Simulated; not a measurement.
Reaction (formal exchange of groups at a C–O bond): `FCO[SiH3]` + `OCCO` → `OCC(O)CF` + `O[SiH3]`

Gas-phase electronic energies from the program, PBE0-D4/def2-TZVP geometries. CCSD(T)/CBS adds triple-zeta CCSD(T) − MP2 to the extrapolated MP2 energy (def2 sets, frozen cores). This one scheme is used for every species. Functionals use def2-TZVPP. B3LYP here is the variant with VWN-RPA as its local correlation; programs differ in this. One conformer a species, not always the lowest.

```
             level  ΔE (kcal/mol)  difference from CCSD(T)/CBS
           PBE0-D4           -6.7                          1.4
          B3LYP-D4           -5.7                          2.4
           ωB97X-V           -6.6                          1.5
            B2PLYP           -6.3                          1.8
               PBE           -5.6                          2.5
            r2SCAN           -6.5                          1.6
             B3LYP           -5.2                          2.9
     HF/def2-TZVPP           -4.8                          3.3
    MP2/def2-TZVPP           -8.3                         -0.2
SCS-MP2/def2-TZVPP           -7.3                          0.8
   CCSD/def2-TZVPP           -7.3                          0.8
CCSD(T)/def2-TZVPP           -7.4                          0.7
     HF/def2-QZVPP           -4.7                          3.4
    MP2/def2-QZVPP           -8.7                         -0.6
      HF/CBS(def2)           -4.7                          3.4
     MP2/CBS(def2)           -9.1                         -1.0
       CCSD(T)/CBS           -8.1                            0
```

Largest T1 diagnostic among the species: 0.012.

From PBE to PBE0 (25 % exact exchange), in def2-TZVPP and without D4, ΔE moves by −0.8 kcal/mol. In def2-TZVPP, CCSD(T) changes the Hartree–Fock value by −2.6 kcal/mol (the triples alone add −0.1 kcal/mol) and MP2 changes it by −3.5 kcal/mol.

CCSD(T)/CBS has its own doubt, a few kJ/mol and more with outer-core shells, so smaller differences from it don't rank the levels.

Wall-clock times of runs on species here (6 to 13 atoms): PBE0-D4/def2-TZVPP single point (4 runs), 1 to 4.2 s each on 2 threads, plus one NVIDIA H100 GPU for one of the runs; MP2/def2-QZVPP single point (3 runs), 4.3 to 22 s each on 2 threads, plus one NVIDIA H100 GPU for one of the runs; CCSD(T)/def2-QZVPP single point, 20 s on one NVIDIA H100 GPU, with 2 threads; PBE0-D4/def2-TZVP vibrational analysis (2 runs), 22 s to 2 min each on 2 threads. They ran on AMD EPYC 7R13 or Arm Neoverse V1 (where recorded). Some hosts and some GPUs were shared, so the times are rough. The program was a development build.
